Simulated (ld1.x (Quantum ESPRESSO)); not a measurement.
Dy ultrasoft: all-electron and pseudo phase curves

ld1.x (Quantum ESPRESSO) 7.5 input, shortened:

```
&input
   title='Dy', zed=66., rel=1, dft='PW91', iswitch=3,
   config='[Xe] 4f9 5d1 6s2 6p0'
 /
 &inputp
   pseudotype=3, tm=.true., lloc=-1, rcloc=1.70,
   nlcc=.true., new_core_ps=.true., rcore=2.34,
   which_augfun='PSQ', rmatch_augfun_nc=.true.
 /
6
5S  1  0   2.00   0.00  1.75  2.25  0.0
6S  2  0   2.00   0.00  1.75  2.25  0.0
5P  2  1   6.00   0.00  2.30  2.70  0.0
6P  3  1   0.00   0.00  2.30  2.70  0.0
5D  3  2   1.00   0.00  1.60  2.00  0.0
5D  3  2   0.00   1.50  1.60  2.00  0.0
 &test
   configts(1)='5s2 5p6 5d1 6s2 6p0'
 /
```

The phase is arctan(r·u′/u) with u = r·R(r), unwrapped; energies in Ry, scanned from -6 to 5 Ry. A pole is an energy at which the radial function vanishes at the test radius. The pseudo phase is shifted by a multiple of π to meet the all-electron one at the reference energy, and phase errors are pseudo minus all-electron; the curves can meet again beyond the range given. Levels narrower than the energy grid can be missing from the lists of poles.

Q: For each channel, where are the poles, and over which energies does the pseudopotential scatter like the atom?

A:

```
channel  radius (bohr)  reference energy (Ry)  poles, all-electron       poles, pseudo  unbroken range about the reference energy with phases within 0.05 rad  phase error 1 Ry above the reference energy (rad)
      s           2.94                  -0.32          -3.85, 2.20         -3.85, 2.21                                                        the whole range                                             +0.000
      p           2.94                  -0.10          -1.98, 3.54  -2.80, -1.99, 2.62                                                            -2.2 to 0.5                                             -0.199
      d           2.94                  -0.17                 0.52                0.52                                                        the whole range                                             +0.000
```

The ghost test of this file was not conclusive. Its overlap operator is not positive definite in a basis up to 400 Ry (lowest eigenvalue p -0.34), so the file is unfit for use: the generalised eigenproblem breaks down once the basis is large enough, and its test numbers describe a broken file.

Phases in the s channel:

| E (Ry) | all-electron | pseudo |
| --- | --- | --- |
| -6.00 | 1.417 | 1.417 |
| -5.74 | 1.413 | 1.413 |
| -5.48 | 1.408 | 1.408 |
| -5.22 | 1.402 | 1.402 |
| -4.96 | 1.394 | 1.394 |
| -4.70 | 1.385 | 1.385 |
| -4.44 | 1.372 | 1.372 |
| -4.18 | 1.342 | 1.342 |
| -3.92 | 0.056 | 0.058 |
| -3.66 | -1.721 | -1.721 |
| -3.40 | -1.755 | -1.754 |
| -3.14 | -1.773 | -1.773 |
| -2.88 | -1.790 | -1.790 |
| -2.62 | -1.807 | -1.807 |
| -2.36 | -1.826 | -1.826 |
| -2.10 | -1.849 | -1.849 |
| -1.84 | -1.877 | -1.877 |
| -1.58 | -1.914 | -1.914 |
| -1.32 | -1.964 | -1.964 |
| -1.06 | -2.036 | -2.036 |
| -0.80 | -2.150 | -2.150 |
| -0.54 | -2.349 | -2.349 |
| -0.28 | -2.736 | -2.736 |
| -0.02 | -3.387 | -3.387 |
| 0.24 | -3.956 | -3.956 |
| 0.50 | -4.260 | -4.260 |
| 0.76 | -4.422 | -4.422 |
| 1.02 | -4.519 | -4.519 |
| 1.28 | -4.584 | -4.584 |
| 1.54 | -4.631 | -4.631 |
| 1.80 | -4.668 | -4.667 |
| 2.06 | -4.698 | -4.697 |
| 2.32 | -4.724 | -4.723 |
| 2.58 | -4.747 | -4.746 |
| 2.84 | -4.769 | -4.768 |
| 3.10 | -4.791 | -4.790 |
| 3.36 | -4.814 | -4.812 |
| 3.62 | -4.838 | -4.836 |
| 3.88 | -4.866 | -4.863 |
| 4.14 | -4.899 | -4.895 |
| 4.40 | -4.941 | -4.935 |
| 4.66 | -4.998 | -4.989 |
| 4.92 | -5.081 | -5.067 |

Run time: the run behind this needed 3.2 s of wall time on one thread (processor not recorded).
